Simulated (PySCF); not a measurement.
# Nuclear quadrupole coupling in In(NCMe)Me3

Species: In(NCMe)Me3, C₅H₁₂InN.
Geometry (PBE0-D3(BJ)/def2-SVP, Å), atoms numbered from 1 in this order:
```xyz
19
C5H12InN angstrom
In     0.021    0.040   -1.309
N     -0.015   -0.019    1.177
C     -0.037   -0.063    2.330
C     -0.069   -0.117    3.777
H      0.747    0.492    4.193
H      0.052   -1.156    4.116
H     -1.029    0.271    4.145
C      2.198    0.072   -1.464
H      2.507    0.174   -2.517
H      2.639   -0.857   -1.073
H      2.621    0.923   -0.908
C     -1.091    1.911   -1.476
H     -1.149    2.230   -2.528
H     -0.599    2.716   -0.908
H     -2.120    1.796   -1.102
C     -1.042   -1.850   -1.554
H     -2.042   -1.805   -1.096
H     -0.484   -2.682   -1.097
H     -1.172   -2.082   -2.623
```

Field gradients from the PBE0/pcSseg-1 (def2-TZVP on In) density (PySCF, non-relativistic but for the core potentials past Kr), principal values in atomic units, ordered |Vxx| ≤ |Vyy| ≤ |Vzz|:

| atom | Vxx | Vyy | Vzz |
| --- | --- | --- | --- |
| N2 | 0.3649 | 0.3650 | -0.7299 |

Question: Find the asymmetry η = (Vxx − Vyy)/Vzz and the couplings χ = eQV/h (234.96 MHz × Q in barn × V in au), with Q(14N) = 0.02044 b.

Answer: 
```csv
atom,environment,nucleus,η,χzz (MHz),χxx (MHz),χyy (MHz)
N2,nitrogen bonded to C and In,14N,0.00,-3.506,1.752,1.753
```

The gradient is axial or nearly so (η below 0.05) at N2. The tensor is traceless: Vxx + Vyy + Vzz = 0.

Question: What is Vzz at N2 in SI units (1 au = 9.71736 × 10²¹ V/m²)?

Answer: -0.7299 au = -7.093 × 10²¹ V/m².

Question: What couplings would deuterons (Q(2H) = 0.00286 b) have in place of the hydrogens, at this geometry?

Answer: 
```
atom  bonded to  bond length (Å)  Vzz (au)     η  χzz (kHz)
  H5         C4            1.099    0.2867  0.05        193
  H6         C4            1.099    0.2867  0.05        193
  H7         C4            1.099    0.2868  0.05        193
  H9         C8            1.102    0.3043  0.05        204
 H10         C8            1.101    0.3054  0.05        205
 H11         C8            1.101    0.3053  0.05        205
 H13        C12            1.102    0.3042  0.05        204
 H14        C12            1.101    0.3053  0.05        205
 H15        C12            1.101    0.3054  0.05        205
 H17        C16            1.101    0.3053  0.05        205
 H18        C16            1.101    0.3053  0.05        205
 H19        C16            1.102    0.3042  0.05        204
```

Isolated species at its PBE0-D3(BJ)/def2-SVP geometry, gas phase. Atoms past krypton carry effective core potentials; spin–orbit coupling is left out. With so small a basis the couplings can be 20 % off.

The run behind these numbers computed NMR shieldings as well. Time: 47 s wall (with the writing of density and orbital grids); peak memory 1.1 GiB. Hardware: Arm Neoverse V1, one thread, shared host with 32 logical CPUs at a one-minute load of 14.
